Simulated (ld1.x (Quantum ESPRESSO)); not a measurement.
Md (Z = 101) TM: all-electron and pseudo phase curves

mendelevium (Md), norm-conserving Troullier–Martins (Kleinman–Bylander form), made with ld1.x (Quantum ESPRESSO) 7.5 (BP86, fully relativistic). Core [Rn], reference 5f13 6d0 7s0.5 7p0 (charge +1.5). Waves: 7p (bound, empty): rc 3.00 bohr; 6d (bound, empty): rc 3.70 bohr; 5f (bound): rc 1.40 bohr; 7s (bound): rc 2.40 bohr. Local part: the s channel. Core correction: a·sin(br)/r model core inside 0.90 bohr.

Open shells are filled in proportion to 2j + 1 (rel_dist='average').

The phase is arctan(r·u′/u) with u = r·R(r), unwrapped; energies in Ry, scanned from -3 to 5 Ry. A pole is an energy at which the radial function vanishes at the test radius. The pseudo phase is shifted by a multiple of π to meet the all-electron one at the reference energy, and phase errors are pseudo minus all-electron; the curves can meet again beyond the range given. Levels narrower than the energy grid can be missing from the lists of poles. n/a: not evaluated, since a narrow level or a reset projector energy made the automatic matching unsafe.

```csv
channel,radius (bohr),reference energy (Ry),"poles, all-electron","poles, pseudo",unbroken range about the reference energy with phases within 0.05 rad,phase error 1 Ry above the reference energy (rad)
s,4.02,-0.94,"-0.46, 3.18","-0.47, 1.53, 4.37",below 0.2,-0.024
p1/2,4.02,-0.64,"0.17, 3.99","0.15, 3.38",below 1.0,-0.011
p3/2,4.02,-0.53,"-2.40, 0.70, 4.86","0.47, 3.76",-2.3 to 0.4,-0.051
d3/2,4.02,-0.74,"-0.54, 2.12","-0.54, 2.41",below 0.3,+0.046
d5/2,4.02,-0.68,"-0.44, 2.27","-0.44, 2.52",below 0.4,+0.031
f5/2,4.02,-1.27,"1.29, 4.61",1.75,n/a,n/a
f7/2,4.02,-1.12,"-1.10, 1.32, 4.67","-1.10, 1.78",below -0.1,+0.056
```

Note: ghost state, extra bound levels that the all-electron valence spectrum of the same l lacks: p3/2 at -537.4 eV. A true bound ghost makes a file unfit for plane-wave use.

Phases in the s channel:

```tsv
E (Ry)	all-electron	pseudo
-3.00	1.390	1.389
-2.52	1.359	1.359
-2.04	1.305	1.304
-1.56	1.159	1.157
-1.08	-0.250	-0.253
-0.60	-1.504	-1.506
-0.12	-1.672	-1.686
0.36	-1.808	-1.887
0.84	-2.148	-3.726
1.32	-3.885	-4.626
1.80	-4.473	-4.803
2.28	-4.609	-5.154
2.76	-4.674	-7.394
3.24	-4.717	-7.710
3.72	-4.756	-7.794
4.20	-4.798	-7.840
4.68	-4.862	-7.878
```

Time and hardware: the calculation behind this took 3.3 s of wall time on one thread (processor not recorded).
